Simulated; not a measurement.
A set of 12 reactions (ligand exchange), with CCSD(T)/CBS values in kJ/mol:

```tsv
reaction	ΔE
`S[CH2][ZnH]` + HBr → `[ZnH][Br]` + CH₃SH	-179.8
`C=C=N[SiH2]Cl` + `NCF` → `FCN[SiH2]Cl` + `C=C=N`	17.1
`Cl[SiH]1NCO1` + H–F → `F[SiH]1NCO1` + HCl	-46.9
`[SiH3][CH2][GeH2][PH2]` + H–F → `[F][GeH2][CH2][SiH3]` + PH₃	-31.6
`C[SiH2][B](C)[AlH2]` + H–F → `C[B](F)[AlH2]` + `C[SiH3]`	-151.7
`[BH2][GeH]([CH3])[CH3]` + NH₃ → `[BH2][GeH]([CH3])[NH2]` + CH₄	-18.0
`N[SiH2][S][AlH2]` + `CNC` → `C[N](C)[AlH2]` + `N[SiH2]S`	34.2
`C=C[SiH](Cl)C=C` + HBr → `C=C[SiH](Cl)Br` + `C=C`	-91.8
`[CH3][InH2]` + HCl → `[Cl][InH2]` + CH₄	-159.0
`[OH][Al]([F])[F]` + CH₃NH₂ → `C[NH][Al]([OH])[F]` + H–F	86.9
`C#CBP` + `[OH][AlH2]` → `[AlH2][O]P` + `BC#C`	42.5
`[NH2][Ga]([SH])[SiH2]F` + HCl → `[NH2][Ga]([SH])[Cl]` + `F[SiH3]`	-106.7
```

Program: an electronic-structure code. Geometries: PBE0-D4/def2-TZVP. ΔE: electronic, gas phase. CCSD(T)/CBS adds triple-zeta CCSD(T) − MP2 to the extrapolated MP2 energy (def2 sets, frozen cores). This one scheme is used for every species. DFT in def2-TZVPP. B3LYP here is the variant with VWN-RPA as its local correlation; programs differ in this. def2 core potentials past Kr. For Br, Ga, Ge, In outer-core shells are correlated without core-valence functions, which leaves a few kJ/mol of doubt a bond. Scalar relativity is left out up to krypton. One conformer a species, not always the lowest.

(1) Give the mean, mean absolute and largest difference (level minus CCSD(T)/CBS, kJ/mol) for: PBE-D4, r2SCAN-D4, B3LYP-D4, ωB97X-V, r2SCAN, PBE0, B3LYP, HF/def2-TZVPP, MP2/def2-TZVPP, CCSD/def2-TZVPP, MP2/def2-QZVPP, HF/CBS(def2), MP2/CBS(def2), CCSD/CBS(def2). (Best estimate.)

The largest T1 diagnostic in the set is 0.017, for `C#CBP` (customary mark 0.02).

CCSD(T)/CBS is a level of theory with its own doubt, and the functionals carry their triple-zeta basis error, so these figures describe this set and don't rank the functionals.

Answers

(1) Computed: 
```json
{"level": "PBE-D4", "mean": "5.7", "mean absolute": "6.3", "largest": "17.9"}
{"level": "r2SCAN-D4", "mean": "-0.6", "mean absolute": "3.8", "largest": "8.3"}
{"level": "B3LYP-D4", "mean": "-2.6", "mean absolute": "4.7", "largest": "-10.3"}
{"level": "ωB97X-V", "mean": "-3.6", "mean absolute": "4.3", "largest": "-15.4"}
{"level": "r2SCAN", "mean": "-1.3", "mean absolute": "4.3", "largest": "-10.0"}
{"level": "PBE0", "mean": "1.3", "mean absolute": "2.7", "largest": "8.6"}
{"level": "B3LYP", "mean": "-5.7", "mean absolute": "7.6", "largest": "-23.6"}
{"level": "HF/def2-TZVPP", "mean": "-17.6", "mean absolute": "21.7", "largest": "-39.8"}
{"level": "MP2/def2-TZVPP", "mean": "0.2", "mean absolute": "3.5", "largest": "-10.3"}
{"level": "CCSD/def2-TZVPP", "mean": "-2.4", "mean absolute": "4.2", "largest": "-8.9"}
{"level": "MP2/def2-QZVPP", "mean": "0.2", "mean absolute": "2.7", "largest": "-9.0"}
{"level": "HF/CBS(def2)", "mean": "-18.1", "mean absolute": "22.4", "largest": "-40.6"}
{"level": "MP2/CBS(def2)", "mean": "0.5", "mean absolute": "3.1", "largest": "-8.2"}
{"level": "CCSD/CBS(def2)", "mean": "-2.2", "mean absolute": "2.5", "largest": "-5.8"}
```

Wall times of runs on species here (2 to 15 atoms): PBE-D4/def2-TZVPP single point (41 runs), 0.2 to 12 s each on 2 to 4 threads, plus one NVIDIA H100 GPU for one of the runs; r2SCAN-D4/def2-TZVPP single point (41 runs), 0.5 to 12 s each on 2 to 4 threads, plus one NVIDIA H100 GPU for one of the runs; wB97X-V/def2-TZVPP single point (41 runs), 0.4 to 19 s each on 2 to 4 threads, plus one NVIDIA H100 GPU for one of the runs; CCSD(T)/def2-QZVPP single point (13 runs), 0.75 to 54 s each on 2 to 4 threads, plus one NVIDIA H100 GPU for 2 of the runs; PBE0-D4/def2-TZVP relaxation (41 runs), 0.65 s to 3.4 min each on 2 to 4 threads, plus one NVIDIA H100 GPU for one of the runs; PBE0-D4/def2-TZVP vibrational analysis (32 runs), 1.2 s to 5.2 min each on 2 to 4 threads. They ran on various AMD EPYC, Arm Neoverse and Intel Xeon processors (where recorded). Some hosts and some GPUs were shared, and the program was a development build.
